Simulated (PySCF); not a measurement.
Species: Zr(C5H4Me)F3, C6H7F3Zr (singlet state).
SMILES: `C[c-]12->[Zr+]345([F])([F])([F])<-[cH]([cH]->3[cH]->41)[cH]->52`

The closed-shell ground state was solved at several levels (PySCF, density fitting, gas phase). Geometry: PBE0-D3(BJ)/def2-SVP; no solvent, vibrations or thermal averaging. Atoms past krypton carry effective core potentials; spin–orbit coupling is left out.

```json
{"level": "PBE0/pcSseg-1 (def2-TZVP on Zr)", "basis functions": "228", "HOMO (eV)": "-7.62", "LUMO (eV)": "-0.96", "gap (eV)": "6.66", "dipole (D)": "3.50"}
{"level": "wB97X-D/def2-SVPD", "basis functions": "279", "HOMO (eV)": "-9.35", "LUMO (eV)": "0.82", "gap (eV)": "10.17", "dipole (D)": "3.61"}
```

Problem. Estimate the row for wB97X-D/pcSseg-1 (def2-TZVP on Zr), a basis of 228 functions; the other rows only guide the guess.

Solution. HOMO -9.38 eV, LUMO 0.80 eV, gap 10.18 eV, dipole 3.47 D.

Problem. How far do the dipole and the HOMO energy spread over the levels?

Solution. The dipole runs from 3.47 to 3.61 D (mean 3.53 D) and the HOMO from -9.38 to -7.62 eV.

Wall times with 17 atoms in the input: PBE0/pcSseg-1 Zr:def2-TZVP NMR shielding, 2 min; wB97X-D/pcSseg-1 Zr:def2-TZVP NMR shielding, 2.1 min; TDDFT wB97X-D/def2-SVPD, 4.1 min. They ran on one thread of Arm Neoverse N1. This isn't a like-for-like benchmark. The hosts were shared with other jobs.
